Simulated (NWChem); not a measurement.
|  | SMILES | formula | geometry optimised at |
|---|---|---|---|
| A | [F][Ba][F] | BaF2 | PBE-D3(BJ)/def2-SVP |
| B | [Cl][Ti](=[O])[Cl] | TiOCl2 | PBE0/def2-SVP |
| C | Cl[Te]Cl | TeCl2 | PBE0/def2-SVP |
| D | C=CBr | C2H3Br | B3LYP/6-31G* (spherical d) |

### Question
Rank by static isotropic polarisability, lowest first, as NWChem gives it at LDA (Slater exchange, VWN5)/def2-SVPD; def2 core potentials past Kr.

### Answer
A (36.6 bohr³), D (49.7 bohr³), B (66.1 bohr³), C (71.9 bohr³)
